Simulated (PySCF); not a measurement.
An unknown is described by computed data only.

Formula: CH8F2Si3.

* 13C NMR: chemical shifts (computed TMS as zero) by class: 81.9 (1 C) ppm [GIAO PBE0/pcSseg-1]
* 1H NMR: chemical shifts (computed TMS as zero) by class: 5.95 (1 H), 5.79 (1 H), 4.12 (3 H), 3.56 (3 H) ppm [GIAO PBE0/pcSseg-1]
* Triplet: lowest triplet excitation (Tamm–Dancoff): 5.41 eV [TDA PBE0/def2-SVPD]
* Rotational structure: rotational constants A, B, C: 2.062, 1.148, 1.019 GHz [GFN2-xTB]
* Polarisability: 95.3 au [PBE0/def2-SVPD]
* UV, strongest line: among the 8 lowest singlet transitions: S3 at 6.74 eV (184 nm, f = 0.047) [TDDFT PBE0/def2-SVPD]
* UV, first state: lowest singlet excitation: 5.92 eV (209 nm, f = 0.035) [TDDFT PBE0/def2-SVPD]

Electronic properties: PySCF, gas phase, density fitting. Levels stand in brackets. Geometry: GFN2-xTB, one conformer, isolated molecule. GFN2-xTB frequencies show an imaginary mode (32i cm⁻¹), so this geometry is no minimum at that level. NMR values are class means; diastereotopic atoms form classes of their own.

Question: Propose a structure and show how it fits.

Answer: Numbering: `[F:1][C@@H:2]([SiH3:3])[Si@@H:4]([F:5])[SiH3:6]`. Its formula, CH8F2Si3, gives 0 degrees of unsaturation, so no ring and no π bond. The one carbon: sp3 C–F carbon [C2] (81.9 ppm). Hydrogen classes from least to most shielded: 1 H on a fluorine-bound silicon, Si4 (5.95 ppm), 1 H on an sp3 C–F carbon, C2 (5.79 ppm), 3 H on an SiH3 silicon, Si3 (4.12 ppm), 3 H on an SiH3 silicon, Si6 (3.56 ppm). S1 is mainly HOMO→LUMO (weight 0.98); the largest Löwdin shares of the orbital it empties are 0.31 on the sp3 C–F carbon, 0.20 on the alkyl fluorine, 0.15 on the fluorine-bound silicon and 0.11 on an SiH3 silicon, of the orbital it fills 0.31 on the fluorine-bound silicon, 0.20 on an SiH3 silicon, 0.09 on the sp3 C–F carbon and 0.07 on an Si–H hydrogen. The optimised geometry has point group C1 and is an asymmetric top. Structure: `F[C@@H]([SiH3])[Si@@H](F)[SiH3]`. Computed isomers that give other values at the same levels: `C[Si@](F)([SiH3])[SiH2]F` (13C chemical shifts (computed TMS as zero) by class: 5.0 (1 C) ppm); `F[SiH2]C[SiH2][SiH2]F` (13C chemical shifts (computed TMS as zero) by class: -6.8 (1 C) ppm); `FC(F)[SiH]([SiH3])[SiH3]` (13C chemical shifts (computed TMS as zero) by class: 129.7 (1 C) ppm). The assignments are read from this structure; whether some other isomer fits the data as well wasn't checked. The mirror image fits equally.

The values belong to the conformer `[F:1][C@@H:2]([SiH3:3])[Si@@H:4]([F:5])[SiH3:6]`: F1–C2–Si4–F5 -174°.

Wall time of the runs with 14 atoms in the input: PBE0/pcSseg-1 NMR shielding (4 runs), 18 to 35 s each; TDDFT PBE0/def2-SVPD, 68 s. They ran on one thread of Arm Neoverse N1 or Arm Neoverse V2. Each time covers all that its run computed. The hosts were shared with other jobs, which can slow a run.
